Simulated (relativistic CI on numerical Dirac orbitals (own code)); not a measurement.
**Rg⁴⁴⁺: q coefficients and field-shift factors**

These numbers are calculated, not measured: Dirac-Coulomb-Breit CI, KLI orbitals optimised for each configuration, derivatives by finite differences, unscaled Slater integrals, QED left out (own radial code, finite nucleus).

Configurations in the expansion (outside the closed core [Kr] 4d10 4f14): 5s²5p⁵, 5s²5p⁴5d, 5s5p⁶, 5s²5p⁴5f, 5s5p⁵5d, 5s5p⁵5f. Double excitations out of closed p, d and f shells are left out; levels of such configurations are missing from the list, as are those of other unlisted configurations, and high levels can miss mixing partners.

With x = (α/α₀)² − 1 an excitation energy changes as ω = ω₀ + qx; K = 2q/ω₀ is the relative enhancement. Terms are leading LS components, so labels can repeat. The field-shift factor is F = δν/δ⟨r²⟩ for the transition from the lowest level.

Lowest level 5s²5p⁵ ²P°3/2.

```csv
Level,ω₀ (cm⁻¹),q (cm⁻¹),K,F (GHz/fm²)
5s²5p⁴5d ⁴D3/2,1298153,88590,0.136,268
5s²5p⁴5d ⁴D5/2,1322055,97170,0.147,268
5s²5p⁴5d ⁴P1/2,1326110,97840,0.148,223
5s²5p⁴5d ²F7/2,1333508,89820,0.135,262
5s²5p⁴5d ²D3/2,1396912,95140,0.136,272
5s²5p⁴5d ²F7/2,1630921,427200,0.524,374
5s²5p⁴5d ⁴F9/2,1636591,426400,0.521,371
5s²5p⁴5d ²P1/2,1675550,446300,0.533,196
5s²5p⁴5d ²D5/2,1733878,427800,0.494,392
5s²5p⁴5d ²P3/2,1783517,436700,0.49,368
5s²5p⁴5d ²D5/2,1811974,440800,0.487,343
5s²5p⁵ ²P°1/2,1986988,3.445e+06,3.47,-6430
5s5p⁶ ²S1/2,2949642,3.652e+06,2.48,-27200
5s²5p⁴5d ⁴D1/2,3254157,3.552e+06,2.18,-6280
5s²5p⁴5d ⁴F3/2,3291156,3.553e+06,2.16,-6170
5s²5p⁴5d ⁴F5/2,3314211,3.544e+06,2.14,-6160
5s²5p⁴5d ²G7/2,3321975,3.54e+06,2.13,-6160
5s²5p⁴5f ²F°5/2,3327399,464800,0.279,291
5s²5p⁴5f ²D°3/2,3338727,463600,0.278,312
5s²5p⁴5f ⁴F°7/2,3351167,457300,0.273,445
5s²5p⁴5f ⁴D°1/2,3359856,457500,0.272,375
5s²5p⁴5f ²G°9/2,3366627,425000,0.252,651
5s²5p⁴5f ²F°5/2,3426336,455600,0.266,503
```

At this charge energies of transitions that change n are usually good to better than 1 %, and those within a shell (Δn = 0) to a few per cent.
